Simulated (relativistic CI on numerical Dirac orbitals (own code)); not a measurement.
# What each ingredient does to the levels of Og¹⁵⁺

Base calculation: Dirac-Coulomb-Breit CI, separate exchange-only KLI orbitals for each configuration, model QED (radiative potential, 1s self-energy scaled to tabulated hydrogen-like ionisation energies up to Z = 110 and extrapolated), unscaled Slater integrals.

Configurations in the expansion (outside the closed core [Xe] 4f14 5d10 5f14 6s2): 6p6 6d3, 6p6 6d2 7s, 6p6 6d2 6f, 6p5 6d4, 6p6 6d2 7p, 6p6 6d2 5g, 6p6 6d 7s 7p, 6p6 6d 6f 7s, 6p6 6d2 6g, 6p6 6d 5g 7p, 6p6 6d 7s2, 6p6 6f 7s2, 6p6 7s2 7p, 6p6 5g 7s2, 6p6 6g 7s2, 6p6 6d 5g2, 6p6 5g2 7s, 6p6 5g2 6f, 6p6 5g2 7p, 6p6 5g3, 6p6 5g2 6g, 6p6 6d 6f2, 6p6 6f2 7s, 6p6 6f3, 6p6 6f2 7p, 6p6 5g 6f2, 6p6 6f2 6g, 6p6 6d 5g 7s, 6p6 5g 6f 7s, 6p6 5g 7s 7p, 6p6 5g 6g 7s, 6p6 6d 7p2, 6p6 7s 7p2, 6p6 6f 7p2, 6p6 7p3, 6p6 5g 7p2, 6p6 6g 7p2. Double excitations out of closed p, d and f shells are left out; levels of such configurations are missing from the list, as are those of other unlisted configurations, and high levels can miss mixing partners.

Variants: (1) valence Slater integrals scaled by 0.9; (2) only the first 3 configurations. Shifts of the energy above 6p6 6d3 4F_3/2, in cm⁻¹, for the lowest level and the first level of each name with at least 55 % of one term (blank where a level changes its place among those of its configuration and J or its character, or is not in the variant):

| Level | Base | Δ(1) | Δ(2) |
| --- | --- | --- | --- |
| 6p6 6d3 4F_3/2 | 0 | 0 | 0 |
| 6p6 6d3 4F_5/2 | 62478 | +903 | -845 |
| 6p6 6d3 4P_1/2 | 75994 | -371 | +353 |
| 6p6 6d3 4F_7/2 | 136823 | +607 | -728 |
| 6p6 6d3 2P_1/2 | 149852 | -330 | +496 |
| 6p6 6d3 2H_11/2 | 156398 | -1175 | -120 |
| 6p6 6d3 2F_7/2 | 165929 | -2077 | +990 |
| 6p6 6d3 2D_3/2 | 187931 | -3579 | +3195 |
| 6p6 6d2 7s 4F_3/2 | 299003 | +107 | -1757 |
| 6p6 6d2 7s 4P_1/2 | 331323 | -2736 | -146 |
| 6p6 6d2 7s 4F_7/2 | 370181 | +434 | -1944 |
| 6p6 6d2 7s 4P_3/2 | 383282 | -947 | -1469 |
| 6p6 6d2 7s 2G_9/2 | 389259 | -1200 | -1269 |
| 6p6 6d2 7s 2G_7/2 | 398017 | -2354 | -554 |
| 6p6 6d2 7s 2P_1/2 | 403427 | -3079 | +402 |
| 6p6 6d2 7s 4F_9/2 | 450130 | -424 | -1536 |
| 6p6 6d2 7s 2F_7/2 | 464974 | -1631 | -577 |
| 6p6 6d2 7s 2S_1/2 | 494696 | -4509 | +1687 |
| 6p6 6d2 7p 4G°_7/2 | 533272 | +1480 |  |

At this charge energies of transitions that change n are usually good to better than 1 %, and those within a shell (Δn = 0) to a few per cent. Terms inside the open d or f shell come out 10 to 20 % too wide with unscaled integrals. Levels and lines within the n = 5 or 6 shells can be off by up to 10 % or somewhat more, and those that change n by about 2 %, since core polarisation is missing.

Ionisation energy from the two ground configurations alone: base 272.075 eV.

LS names give the leading component of a level, which can be under half, so a name can repeat, a term be missing and a line seem to break the LS rules.

Time and hardware: 3 timed runs behind this took 0.37 to 5.1 s of wall time each, on one thread of Arm Neoverse V2. The hosts were shared with other jobs, which can slow a run.
